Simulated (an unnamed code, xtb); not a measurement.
Pulling on the O3–H4 bond in FGeHO (SMILES [OH][Ge][F]) (multiplicity 1 held, fragments rigid). Energies count from the point at 0.965 Å.
Geometry at that point (charge 0, multiplicity 1):
```tsv
atom	x (Å)	y (Å)	z (Å)
Ge	0.1077	-0.0493	0.4077
F	0.2474	1.3715	-0.6247
O	-0.6085	-1.0965	-0.8575
H	-0.8059	-1.9945	-0.5656
```

```tsv
level	energy at R = 3.087 Å (kJ/mol)	cost
GFN2-xTB	560.4	-
R-HF/cc-pVDZ	909.6	-
U-HF/cc-pVDZ	353.0	-
R-MP2/cc-pVDZ	560.9	-
U-MP2/cc-pVDZ	496.7	-
R-SCS-MP2/cc-pVDZ	515.7	-
U-SCS-MP2/cc-pVDZ	489.6	-
R-CCSD/cc-pVDZ	541.0	-
U-CCSD/cc-pVDZ	471.7	-
R-CCSD(T)/cc-pVDZ	438.7	-
U-CCSD(T)/cc-pVDZ	474.1	-
R-CCSDT/cc-pVDZ	477.5	-
R-CCSDT(Q)/cc-pVDZ	466.6	-
CASSCF(4,3)/cc-pVDZ	417.4	-
SC-NEVPT2 on CASSCF(4,3)/cc-pVDZ	498.4	×1
FIC-NEVPT4(SD) on CASSCF(4,3)/cc-pVDZ	479.4	×1
FIC-MRCISD on CASSCF(4,3)/cc-pVDZ	467.9	-
FIC-MRCISD+Q on CASSCF(4,3)/cc-pVDZ	473.5	×1
```

The rows run from 353.0 (U-HF/cc-pVDZ) to 909.6 kJ/mol (R-HF/cc-pVDZ). In cc-pVDZ the value moves R-HF 909.6, R-MP2 560.9, R-CCSD 541.0, R-CCSD(T) 438.7, a shift of -470.9 from R-HF to R-CCSD(T). With the bond this far stretched, coupled cluster on a closed-shell reference breaks down: R-CCSD ends too high and R-CCSD(T) overshoots to too low a value (R-CCSDT(Q) gives 466.6 and FIC-MRCISD+Q 473.5 kJ/mol), which is a failure of those two levels and not the bond's true energy.

R- and RO- levels are restricted; in cc, def2 and unpolarised 6-31G sets they are followed outwards from rest. Unrestricted levels (U-) break spin symmetry where that is lower. Active spaces are followed from a long bond inwards. Levels need not reach the same state.

Frozen-core correlation. Filled d and f shells under p-block atoms count as core.

Doubts at one or more of the structures used: a restricted determinant that unrestricted orbitals would lower (R-HF/cc-pVDZ, R-MP2/cc-pVDZ, R-SCS-MP2/cc-pVDZ, R-CCSD/cc-pVDZ, R-CCSD(T)/cc-pVDZ, R-CCSDT/cc-pVDZ, R-CCSDT(Q)/cc-pVDZ); a spin-contaminated determinant (U-HF/cc-pVDZ, U-MP2/cc-pVDZ, U-SCS-MP2/cc-pVDZ, U-CCSD/cc-pVDZ, U-CCSD(T)/cc-pVDZ); other coupled-cluster roots lie near (R-CCSD/cc-pVDZ, R-CCSD(T)/cc-pVDZ, R-CCSDT/cc-pVDZ, R-CCSDT(Q)/cc-pVDZ); active orbitals that take no part (CASSCF(4,3)/cc-pVDZ, SC-NEVPT2 on CASSCF(4,3)/cc-pVDZ, FIC-NEVPT4(SD) on CASSCF(4,3)/cc-pVDZ, FIC-MRCISD on CASSCF(4,3)/cc-pVDZ, FIC-MRCISD+Q on CASSCF(4,3)/cc-pVDZ).

Programs: unnamed code; xtb for the GFN methods.  The GFN methods have no spin term and hold the electronic entropy of 300 K.

Costs are rough ratios of core time to FIC-NEVPT4(SD) on CASSCF(4,3)/cc-pVDZ (about 7 s over the structures, on one shared machine); a dash marks a level with no comparable run of its own.
